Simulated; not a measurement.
Results of a calculation; reference values are marked as such.
Species: As10+. Configuration: [Ar] 3d5 (the NIST ground configuration).

Code: a radial shooting solver on a logarithmic mesh with Libxc functionals. Model: scalar-relativistic Kohn-Sham, B86b exchange with PBE correlation, spin-polarised, spherical densities, point nucleus; open shells are filled with parallel spins first.

Energy parts (eV):
total: -60443.926
kinetic: 61642.193
electron-nucleus: -139787.549
Hartree: 19774.764
exchange-correlation: -2073.334

Orbitals (lengths in bohr, moments of r in powers of bohr):
orbital,occ.,eigenvalue (eV),<r^2>
1s up,1,-11981.01,0.002787
1s down,1,-11981.00,0.002786
2s up,1,-1752.087,0.04841
2s down,1,-1745.911,0.04818
2p up,3,-1568.353,0.03843
2p down,3,-1563.740,0.03819
3s up,1,-428.5294,0.3641
3s down,1,-418.9681,0.3687
3p up,3,-370.6330,0.3742
3p down,3,-361.0696,0.3804
3d up,5,-277.3293,0.3612
3d down,0,-266.9790,0.3731
4s up,0,-170.3783,1.787
4s down,0,-167.1532,1.824
4p up,0,-151.5684,1.980
4p down,0,-148.5135,2.027
4d up,0,-122.5768,2.348
4f up,0,-96.5624,2.582

The highest occupied level is 3d up at -277.33 eV. Spin moment in Bohr magnetons: 5.

Cost: the run behind this took 0.14 s on one thread (processor not recorded).
